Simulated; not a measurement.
A set of 12 reactions (isomerisation), with CCSD(T)/CBS values in kJ/mol:

```
                                           reaction      ΔE
  `[F][GeH]1[CH2]O[CH2]1` → `[CH3][GeH]([F])[CH]=O`   -91.4
              `FC(F)[O][GeH3]` → `O[C](F)(F)[GeH3]`    79.2
    `[F][Al]1[O]C[SiH2]1` → `[F][Al]1[CH2]O[SiH2]1`    56.7
                        `CC([SiH3])S` → `CC[SiH2]S`  -107.3
              `C[SiH2]N[SiH2]O` → `CO[SiH2][SiH2]N`   194.2
     `[F][GeH]1[CH2]O[CH2]1` → `O/C(F)=[CH]\[GeH3]`    48.6
     `[GeH3][CH]1C[SiH2]1` → `C1[CH2][GeH2][SiH2]1`   -77.0
                     `C[Si]1(C)CO1` → `CC(C)O[SiH]`    68.8
`C[CH2][Al]([CH3])[Cl]` → `[CH3][Al]([CH3])[CH2]Cl`   175.5
              `OC(F)(Cl)O[SiH3]` → `CO[Si](O)(F)Cl`  -517.4
                     `FCO[SiH2]Cl` → `CO[SiH](F)Cl`  -209.7
                    `C[Si]1(C)CO1` → `C1C[SiH2]CO1`    89.4
```

Isolated molecules relaxed with PBE0-D4/def2-TZVP; ΔE leaves out vibrations. CBS: MP2 limit from def2 TZ/QZ plus the TZ coupled-cluster correction, frozen cores. DFT in def2-TZVPP. B3LYP here is the variant with VWN-RPA as its local correlation; programs differ in this. For Ge outer-core shells are correlated without core-valence functions, which leaves a few kJ/mol of doubt a bond. Scalar relativity is left out up to krypton. Each species was taken in one conformer, which may not be the lowest. Close contacts that the SMILES don't draw, and that count in the energies: O···Ge 2.44 Å in `[F][GeH]1[CH2]O[CH2]1`; Cl···Al 2.50 Å in `[CH3][Al]([CH3])[CH2]Cl`.

(1) Give the mean, mean absolute and largest difference (level minus CCSD(T)/CBS, kJ/mol) for: PBE-D4, r2SCAN-D4, ωB97X-V, ωB97M-V, PBE, PBE0, B3LYP, MP2/def2-TZVPP, SCS-MP2/def2-TZVPP, HF/def2-QZVPP, MP2/def2-QZVPP, SCS-MP2/def2-QZVPP, HF/CBS(def2), MP2/CBS(def2). (Estimate.)

The largest T1 diagnostic in the set is 0.015, for `[F][Al]1[O]C[SiH2]1` (customary mark 0.02).

CCSD(T)/CBS is a level of theory with its own doubt, and the functionals carry their triple-zeta basis error, so these figures describe this set and don't rank the functionals.

## Answers

(1) The calculation gave: 
```tsv
level	mean	mean absolute	largest
PBE-D4	1.4	11.7	45.8
r2SCAN-D4	2.5	7.8	24.2
ωB97X-V	2.7	6.4	27.5
ωB97M-V	1.2	3.6	18.0
PBE	1.6	11.6	45.8
PBE0	1.5	8.9	28.5
B3LYP	-1.3	6.7	15.6
MP2/def2-TZVPP	3.2	5.1	11.1
SCS-MP2/def2-TZVPP	2.0	3.3	11.5
HF/def2-QZVPP	-4.2	13.3	26.0
MP2/def2-QZVPP	3.1	6.8	15.1
SCS-MP2/def2-QZVPP	1.8	4.8	9.3
HF/CBS(def2)	-4.2	13.3	26.1
MP2/CBS(def2)	3.0	7.5	17.5
```

Wall times of runs on species here (9 to 14 atoms): PBE-D4/def2-TZVPP single point (22 runs), 1 to 4.5 s each; r2SCAN-D4/def2-TZVPP single point (22 runs), 1.8 to 11 s each; B97M-V/def2-TZVPP single point (16 runs), 2.7 to 16 s each; wB97M-V/def2-TZVPP single point (22 runs), 4.2 to 21 s each; PBE0-D4/def2-TZVP relaxation (22 runs), 11 to 65 s each; CCSD(T)/def2-TZVPP single point (22 runs), 22 s to 16 min each. They ran on 4 threads of various AMD EPYC, Arm Neoverse and Intel Xeon processors (where recorded). Some hosts were shared, so the times are rough. The program was a development build.
